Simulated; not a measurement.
Computed order of ionisation of roentgenium. At each step one electron was removed from each of the four highest sub-shells of the ion before, moves of one valence electron (up to charge 6) and the configuration listed by NIST were tried, and the lowest configuration was kept. All-electron calculation, non-relativistic Kohn-Sham, PBE, spin-polarised, spherical densities, point nucleus. Program: a radial shooting solver on a logarithmic mesh with Libxc functionals. Open shells are filled with parallel spins first.

| species | lowest configuration found | margin to the next tried (eV) | IE (eV) |
|---|---|---|---|
| Rg | [Rn] 5f14 6d10 7s1 | 3.020 | 6.806 |
| Rg+ | [Rn] 5f14 6d10 | 6.446 | 21.153 |
| Rg2+ | [Rn] 5f14 6d9 | 8.932 | 32.485 |
| Rg3+ | [Rn] 5f14 6d8 | 11.459 | 44.600 |
| Rg4+ | [Rn] 5f14 6d7 | 13.993 | 57.348 |
| Rg5+ | [Rn] 5f14 6d6 | 16.499 | 70.617 |
| Rg6+ | [Rn] 5f14 6d5 | 23.434 | 88.587 |
| Rg7+ | [Rn] 5f14 6d4 | 39.290 | 103.31 |
| Rg8+ | [Rn] 5f14 6d3 | 40.808 | 118.44 |
| Rg9+ | [Rn] 5f14 6d2 | 42.424 | 133.90 |
| Rg10+ | [Rn] 5f14 6d1 | 44.154 | 149.67 |
| Rg11+ | [Rn] 5f14 | 46.019 | 213.73 |
| Rg12+ | [Hg] 5f14 6p5 | 28.246 | 232.00 |
| Rg13+ | [Hg] 5f14 6p4 | 28.707 | 250.42 |

Relativity is left out here, which matters for elements this heavy. Open shells are spherical and high-spin; term and fine-structure splittings are not resolved.

Run times: 15 timed runs behind this needed 0.24 to 5.6 s of wall time each (median 0.27 s), on one thread (processor not recorded).
